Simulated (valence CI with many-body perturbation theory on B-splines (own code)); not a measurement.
Values are calculated unless marked as measured or tabulated.
## Run record, Pa10+

Level of theory: configuration interaction combined with many-body perturbation theory (CI+MBPT): three valence electrons over a frozen Dirac-Fock core [Xe] 4f14 5d10, radial functions for each j: 5 s, 5 p, 5 d, 5 f, 2 g, with the one-electron correlation potential Σ1 (screened to all orders), the two-electron term Σ2, the three-electron term Σ3, Breit, model QED; selected single and double excitations, second order for the rest, scaled by the run's own slope (own B-spline code, finite nucleus).

Command, and the settings that its task file holds:

```sh
python run_cv.py task.json out
```

```
atom Pa  Z=91  mass_number=231  rms_radius_fm=5.6995
core [Xe] 4f14 5d10
valence 6s2 6p1
avg = 1
basis = S
breit = 1
cap = 10000
capref = 1200
cscale = 1
de = 0.0
dress = 0
ecut = 9.39
eps = 2e-08
extrap = 1
h = 0.27
hh = 1
l2 = 3
lcore = 6
maxit = 60
n2 = 5
natural = 1
nlev = 20
nno = [2, 2, 3, 3, 2]
nroot = 26
nsp = [3, 3, 2, 2, 0]
pt2 = 1
qed = 1
rpa = 1
s1 = 1
s2 = 1
s3 = 1
screen = 1
tol = 2e-05
whole = 1
```

It took 37 s on 1 thread of Arm Neoverse V2, with other jobs on the host.

Log. The first blocks belong to the next ion, which gives the ionisation energy. Fields: 2J, parity (1 odd), roots, reference size, generating configurations, candidates as configurations/state functions, variational space P, stored matrix elements, Davidson steps; e2 is the range of second-order energies in hartree. The first line gives the box (bohr), its intervals, the orbitals and the steps of their self-consistent field. Window is the range of levels sought, series limit the energy at which the first omitted orbital would enter, core excitation an estimate of the first excitation out of the core, left out the lowest levels not solved, and shifts from estimates the range by which levels moved from their first estimate, all in cm⁻¹.

```
rmax 12.3 intervals 62 orbitals 39 references ['6s2 6p', '5f 6s2', '6s 6p2', '6s2 6d', '5f 6s 6p'] scf 5 t 1.3
2J=0 par=0 roots 2 ref 17 generators 6 cand 94/94 P 110/110 nnz 0 it 0
2J=0 par=0 roots 2 ref 17 generators 11 cand 1/1 P 111/111 nnz 0 it 0
   second order: generators 18 cand 0/0 e2 -0.00000 -0.00000
reference levels 485, estimated 78, window 380864 1/cm; series limit 680433, core excitation 663056
2J=1 par=1 roots 2 ref 26 generators 8 cand 935/1428 P 1002/1473 nnz 0 it 3
2J=1 par=1 roots 2 ref 26 generators 19 cand 1400/2220 P 1203/1783 nnz 0 it 5
   second order: generators 40 cand 2294/3557 e2 -0.00001 -0.00000
2J=3 par=1 roots 2 ref 46 generators 9 cand 1128/2818 P 1085/2208 nnz 0 it 3
2J=3 par=1 roots 2 ref 46 generators 21 cand 1943/4516 P 1275/2676 nnz 1.1e+06 it 4
   second order: generators 38 cand 2666/6222 e2 -0.00001 -0.00001
2J=5 par=1 roots 2 ref 49 generators 8 cand 954/2802 P 1185/2776 nnz 1.2e+06 it 3
2J=5 par=1 roots 2 ref 49 generators 20 cand 2005/6000 P 1380/3354 nnz 1.6e+06 it 4
   second order: generators 34 cand 2342/6612 e2 -0.00001 -0.00001
2J=1 par=0 roots 4 ref 35 generators 10 cand 773/1196 P 1306/1973 nnz 0 it 3
2J=1 par=0 roots 4 ref 35 generators 27 cand 1647/2564 P 1505/2259 nnz 0 it 5
   second order: generators 53 cand 2398/3711 e2 -0.00001 -0.00000
2J=7 par=1 roots 2 ref 44 generators 11 cand 1433/4384 P 883/2083 nnz 0 it 4
2J=7 par=1 roots 2 ref 44 generators 20 cand 1983/6117 P 1195/2950 nnz 1.3e+06 it 5
   second order: generators 33 cand 2397/7301 e2 -0.00002 -0.00001
2J=3 par=0 roots 6 ref 54 generators 13 cand 934/2378 P 1480/3198 nnz 1.6e+06 it 4
2J=3 par=0 roots 6 ref 54 generators 40 cand 2351/5594 P 1685/3708 nnz 2e+06 it 5
   second order: generators 67 cand 2880/6685 e2 -0.00001 -0.00000
2J=5 par=0 roots 7 ref 59 generators 12 cand 843/2658 P 1472/3574 nnz 2e+06 it 4
2J=5 par=0 roots 7 ref 59 generators 39 cand 2398/6987 P 1768/4535 nnz 3e+06 it 5
   second order: generators 72 cand 3105/8431 e2 -0.00001 -0.00000
2J=7 par=0 roots 5 ref 47 generators 6 cand 493/1592 P 1365/3515 nnz 2.1e+06 it 4
2J=7 par=0 roots 5 ref 47 generators 24 cand 1694/5348 P 1553/4182 nnz 2.9e+06 it 5
   second order: generators 46 cand 2208/6690 e2 -0.00001 -0.00000
2J=9 par=0 roots 2 ref 33 generators 5 cand 357/1022 P 1117/2756 nnz 1.4e+06 it 3
2J=9 par=0 roots 2 ref 33 generators 13 cand 1018/2953 P 1292/3248 nnz 1.9e+06 it 4
   second order: generators 32 cand 2134/6106 e2 -0.00001 -0.00001
2J=11 par=0 roots 1 ref 17 generators 1 cand 220/556 P 694/1639 nnz 0 it 3
2J=11 par=0 roots 1 ref 17 generators 4 cand 774/2008 P 792/1874 nnz 0 it 3
   second order: generators 10 cand 1296/3474 e2 -0.00000 -0.00000
left out: unestimated 560945, estimated 414704, shifts from estimates -4 to 1
operators 6.7
```

The Davidson iterations converged. The settings are bad on purpose, so the numbers may not be properties of the ion.

No measured spectrum was set against this ion. As an estimate, levels hold to about 250 cm⁻¹ or 0.2 % of their energy and the worst to 1 %, as in measured heavy ions of charge 2 to 7; those with d or f electrons hold less well.

```yaml
Valence_energy: -20.15223 hartree
Ionisation_energy: "153.56 eV (NIST: 153 ± 2.4 eV (theoretical))"
Reference_configurations_for_the_orbitals: 6s2 6p, 5f 6s2, 6s 6p2, 6s2 6d, 5f 6s 6p
Radial_orbitals: 39
Box_radius: 12.27 bohr
Largest_variational_space: 4535
Lowest_levels: (6s^2 6p1/2) J=1/2 0.000, (6s^2 6p3/2) J=3/2 12.337, (5f5/2 6s^2) J=5/2 19.751, (6s 6p1/2^2) J=1/2 20.109, (5f7/2 6s^2) J=7/2 20.628, (6s 6p1/2 6p3/2) J=3/2 [a] 29.761, (6s 6p1/2 6p3/2) J=5/2 31.514, (6s 6p1/2 6p3/2) J=3/2 [b] 33.825, (6s 6p1/2 6p3/2) J=1/2 34.628, (5f5/2 6s 6p1/2) J=5/2 [a] 37.184, (5f7/2 6s 6p1/2) J=7/2 [a] 38.205, (5f5/2 6s 6p1/2) J=3/2 38.873, (5f7/2 6s 6p1/2) J=7/2 [b] 38.875, (5f5/2 6s 6p1/2) J=5/2 [b] 39.075 eV
```

Levels are named by their leading jj configuration (3d3/2^4 stands for four electrons in 3d with j = 3/2), which in mixed levels can hold well under half, so a name can repeat and another be missing. Letters in brackets count levels of one name in rising energy.
